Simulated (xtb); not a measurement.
The aim was a calculation of CF2, triplet, at a GFN2-xTB geometry with GFN2-xTB (xtb).

xtb was given this input:
```
$ xtb mol.xyz --gfn 2 --chrg 0 --uhf 2 --json

# file mol.xyz
4

F    -1.12581513   -0.20827277    0.03627766
F    -1.12581513   -0.20827277    0.03627766
C    -0.01622539    0.50613994    0.03483249
F     1.13663206   -0.12915386   -0.05949931
```

It wrote (shortened):

```
   ID    Z sym.   atoms
    1    9 F      1, 2, 4
    2    6 C      3

           -------------------------------------------------
          |                Calculation Setup                |
           -------------------------------------------------

########################################################################
[ERROR] Program stopped due to fatal error
-3- Some atoms in the start geometry are *very* close
-2- XTB REFUSES TO CONTINUE WITH THIS CALCULATION!
-1- Found *very* short distance of  0.000E+00 for F1-F2
########################################################################
```

Question: What went wrong, and how is it mended?

Answer: The line of atom 1 was pasted twice. The program stops before any SCF cycle: `-1- Found *very* short distance of  0.000E+00 for F1-F2`. Mend: delete the second copy.
```diff
 # file mol.xyz
-4
+3
-F    -1.12581513   -0.20827277    0.03627766
```
The mended run converges to -11.39739 Eh.
